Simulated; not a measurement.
`CSB(F)F` + CH₃OH → `COB(F)F` + CH₃SH  (ligand exchange at a B–S bond)

Calculated with an electronic-structure code (gas phase, PBE0-D4/def2-TZVP geometries, no zero-point term in ΔE). CBS: MP2 limit from def2 TZ/QZ plus the TZ coupled-cluster correction, frozen cores. This one scheme is used for every species. Functionals use def2-TZVPP. B3LYP here is the variant with VWN-RPA as its local correlation; programs differ in this. One conformer a species, not always the lowest.

`CSB(F)F`:

Cartesian coordinates in Å:
```
C -0.226 0.682 1.015
S 0.792 -0.731 0.518
B 0.340 -0.896 -1.207
F 0.890 -1.850 -1.936
F -0.533 -0.094 -1.794
H 0.016 1.562 0.423
H 0.006 0.878 2.061
H -1.285 0.449 0.920
```

CH₃OH:

```xyz
6

C    -0.158   -0.203    0.246
O     0.523    0.918   -0.268
H    -0.310   -0.024    1.311
H     0.418   -1.130    0.135
H    -1.142   -0.343   -0.219
H     0.670    0.782   -1.206
```

`COB(F)F`:

```xyz
8

C     0.448   -0.139   -0.985
O     0.370   -0.508    0.380
B    -0.470    0.078    1.240
F    -0.486   -0.322    2.499
F    -1.300    1.054    0.890
H     1.467    0.187   -1.200
H     0.221   -1.014   -1.596
H    -0.249    0.664   -1.229
```

CH₃SH:

Cartesian coordinates in Å:
```
C -0.154 -0.440 -0.155
S 0.930 0.696 0.738
H -1.176 -0.396 0.220
H 0.239 -1.440 0.025
H -0.137 -0.249 -1.228
H 0.298 1.829 0.399
```

```json
{"level": "PBE-D4", "ΔE (kcal/mol)": "-13.4", "difference from CCSD(T)/CBS": "2.7"}
{"level": "B3LYP-D4", "ΔE (kcal/mol)": "-16.6", "difference from CCSD(T)/CBS": "-0.5"}
{"level": "r2SCAN0-D4", "ΔE (kcal/mol)": "-16.3", "difference from CCSD(T)/CBS": "-0.2"}
{"level": "PBE-QIDH", "ΔE (kcal/mol)": "-16.0", "difference from CCSD(T)/CBS": "0.1"}
{"level": "r2SCANh", "ΔE (kcal/mol)": "-15.8", "difference from CCSD(T)/CBS": "0.3"}
{"level": "BHLYP", "ΔE (kcal/mol)": "-18.8", "difference from CCSD(T)/CBS": "-2.7"}
{"level": "MP2/def2-SVP", "ΔE (kcal/mol)": "-19.2", "difference from CCSD(T)/CBS": "-3.1"}
{"level": "MP2/def2-TZVPP", "ΔE (kcal/mol)": "-15.9", "difference from CCSD(T)/CBS": "0.2"}
{"level": "CCSD/def2-TZVPP", "ΔE (kcal/mol)": "-17.6", "difference from CCSD(T)/CBS": "-1.5"}
{"level": "MP2/def2-QZVPP", "ΔE (kcal/mol)": "-15.7", "difference from CCSD(T)/CBS": "0.4"}
{"level": "CCSD(T)/CBS", "ΔE (kcal/mol)": "-16.1", "difference from CCSD(T)/CBS": "0"}
```

Largest T1 diagnostic among the species: 0.012.

At CCSD(T), def2-SVP lies −3.4 kcal/mol from the extrapolated value and def2-TZVPP −0.6 kcal/mol. Leaving LDA and LC-ωPBE aside and taking each functional with its dispersion term where it has one, the values, not all of them listed here, spread over 5.5 kcal/mol, from BHLYP-D4 to revPBE-D4. LDA lies −1.7 kcal/mol from PBE without D4.

CCSD(T)/CBS has its own doubt, a few kJ/mol and more with outer-core shells, so smaller differences from it don't rank the levels.

Wall-clock times of runs on species here (6 to 8 atoms): LC-wPBE/def2-TZVPP single point, 0.4 s on 4 threads; BHLYP-D4/def2-TZVPP single point (4 runs), 0.4 to 3.9 s each on 2 to 4 threads; CCSD(T)/def2-SVP single point (4 runs), 0.2 to 5.5 s each on 2 to 4 threads; r2SCAN0-D4/def2-TZVPP single point (4 runs), 0.6 to 5 s each on 2 to 4 threads; MP2/def2-QZVPP single point (2 runs), 22 to 25 s each on 2 threads; CCSD(T)/def2-QZVPP single point (2 runs), 14 to 87 s each on 2 to 4 threads. They ran on AMD EPYC 7R13 or Intel Xeon 6975P-C (where recorded). Some hosts were shared with other jobs. The program was a development build.
